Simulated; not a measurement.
Values are calculated unless marked as measured or tabulated.
Ionisation ladder of actinium, from Ac to Ac21+. Each ion is in the ground configuration listed by NIST, and IE = E(next ion) - E(this ion). Level of theory: Dirac Kohn-Sham, PBE, spin-unpolarised, spherical densities, finite nucleus; open shells fill j = l - 1/2 first; Fermi nuclear charge, rms radius 5.6697 fm (a radial shooting solver on a logarithmic mesh with Libxc functionals).

\begin{tabular}{lrrrrrrrrr}
species & configuration & E (hartree) & IE, Delta-SCF (eV) & -e(HOMO) (eV) & HOMO & <r> HOMO (bohr) & IE, NIST (eV) & kind & error (eV) \\ \hline
Ac & [Rn] 6d1 7s2 & -25773.4712 & 5.339 & 2.410 & 6d3/2 & 3.47 & 5.380 & exp. & -0.041 \\
Ac+ & [Rn] 7s2 & -25773.2750 & 11.911 & 9.253 & 7s1/2 & 3.94 & 11.75 & semi-emp. & +0.161 \\
Ac2+ & [Rn] 7s1 & -25772.8373 & 17.490 & 14.631 & 7s1/2 & 3.71 & 17.44 & semi-emp. & +0.054 \\
Ac3+ & [Rn] & -25772.1945 & 44.773 & 39.333 & 6p3/2 & 1.98 & 45 & semi-emp. & -0.027 \\
Ac4+ & [Hg] 6p5 & -25770.5492 & 55.954 & 50.290 & 6p3/2 & 1.93 & 55 & theory & +0.954 \\
Ac5+ & [Hg] 6p4 & -25768.4929 & 67.545 & 61.685 & 6p3/2 & 1.88 & 67 & theory & +0.545 \\
Ac6+ & [Hg] 6p3 & -25766.0107 & 79.500 & 73.465 & 6p3/2 & 1.83 & 79 & theory & +0.500 \\
Ac7+ & [Hg] 6p2 & -25763.0891 & 101.42 & 94.651 & 6p1/2 & 1.64 & 99 & theory & +2.5 \\
Ac8+ & [Hg] 6p1 & -25759.3621 & 115.17 & 108.24 & 6p1/2 & 1.61 & 114 & theory & +1.3 \\
Ac9+ & [Hg] & -25755.1298 & 147.99 & 140.38 & 6s1/2 & 1.46 & 144 & theory & +4.1 \\
Ac10+ & [Xe] 4f14 5d10 6s1 & -25749.6911 & 163.43 & 155.66 & 6s1/2 & 1.44 & 161 & theory & +2.3 \\
Ac11+ & [Xe] 4f14 5d10 & -25743.6852 & 233.66 & 222.04 & 5d5/2 & 0.938 & 233 & theory & +0.7 \\
Ac12+ & [Xe] 4f14 5d9 & -25735.0984 & 257.23 & 245.36 & 5d5/2 & 0.924 & 255 & theory & +2.2 \\
Ac13+ & [Xe] 4f14 5d8 & -25725.6455 & 281.30 & 269.18 & 5d5/2 & 0.911 & 279 & theory & +2.3 \\
Ac14+ & [Xe] 4f14 5d7 & -25715.3080 & 305.84 & 293.49 & 5d5/2 & 0.899 & 305 & theory & +0.8 \\
Ac15+ & [Xe] 4f14 5d6 & -25704.0685 & 330.84 & 318.27 & 5d5/2 & 0.888 & 330 & theory & +0.8 \\
Ac16+ & [Xe] 4f14 5d5 & -25691.9102 & 356.29 & 343.49 & 5d5/2 & 0.876 & 355 & theory & +1.3 \\
Ac17+ & [Xe] 4f14 5d4 & -25678.8169 & 390.54 & 377.27 & 5d3/2 & 0.847 & 390 & theory & +0.5 \\
Ac18+ & [Xe] 4f14 5d3 & -25664.4648 & 417.34 & 403.87 & 5d3/2 & 0.837 & 416 & theory & +1.3 \\
Ac19+ & [Xe] 4f14 5d2 & -25649.1277 & 444.55 & 430.88 & 5d3/2 & 0.827 & 444 & theory & +0.5 \\
Ac20+ & [Xe] 4f14 5d1 & -25632.7908 & 472.14 & 458.28 & 5d3/2 & 0.818 & 470 & theory & +2.1 \\
Ac21+ & [Xe] 4f14 & -25615.4401 & 592.08 & 577.16 & 5p3/2 & 0.758 & 610 & theory & -17.9 \\
\end{tabular}

Reference values: NIST Atomic Spectra Database (exp. = measured, semi-emp. = semi-empirical, theory = theoretical value adopted there). Errors are taken from the NIST values before rounding. The ionisation energy per charge of the ion left behind rises most, in proportion, at Ac3+ ([Rn]), from 5.830 to 11.193 eV. Against the entries that are not theoretical the mean signed error is +0.2 % and the largest +1.4 %. Spin polarisation and multiplet splitting are left out, so open shells lie too high by an amount that depends on their filling.

Beside tabulated values, note that spin-unpolarised runs miss the spin-polarisation part of the exchange energy of open shells.

Timing: 23 timed runs behind this took 0.15 to 0.21 s of wall time each (median 0.17 s), on one thread (processor not recorded).
